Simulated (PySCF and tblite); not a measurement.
Values are calculated unless marked as measured or tabulated.
C6H7F, numbered as in [F:1][C@@H:2]1[CH:3]=[CH:4][CH:5]=[CH:6][CH2:7]1.

Search: ETKDG and KDG, MMFF94s, GFN2-xTB, 45 starts; geometries at GFN2-xTB. Energies: PBE0-D3(BJ)/pcSseg-1, with GFN2-xTB thermal terms (modes under about 100 cm⁻¹ blended into free rotors). Symmetry numbers and mirror images are counted. Conformers within 2.5 kcal/mol (GFN2-xTB free energy) were kept, 5 at most. GIAO shieldings: PBE0/pcSseg-1. Shifts are against TMS (¹H), TMS (¹³C), CFCl3 (¹⁹F) at the same level; of two unlike H on one atom, a is the less shielded. Programs: PySCF with density fitting and tblite.

Question: List the conformer-averaged shifts at 298.15 K.

Answer: ¹H: 6.17 (H3, 1H), 6.11 (H5, 1H), 6.09 (H6, 1H), 6.08 (H4, 1H), 5.94 (H2, 1H), 2.73 (H7a, 1H), 2.64 (H7b, 1H) ppm. ¹³C: 136.4 (C3), 134.1 (C6), 131.4 (C4), 131.1 (C5), 94.0 (C2), 33.8 (C7) ppm. ¹⁹F: -218.0 (F1) ppm.

Unscaled ¹⁹F shifts at such levels can be off by tens of ppm; differences between conformers or isomers are more reliable. Shifts are unscaled: against experiment ¹³C can be off by 15 ppm or more and ¹H by 0.8 ppm.

Timing: the calculation behind this (14 atoms in its input) needed 43 s (wall time) on one thread of Arm Neoverse V1. The host was shared with other jobs.
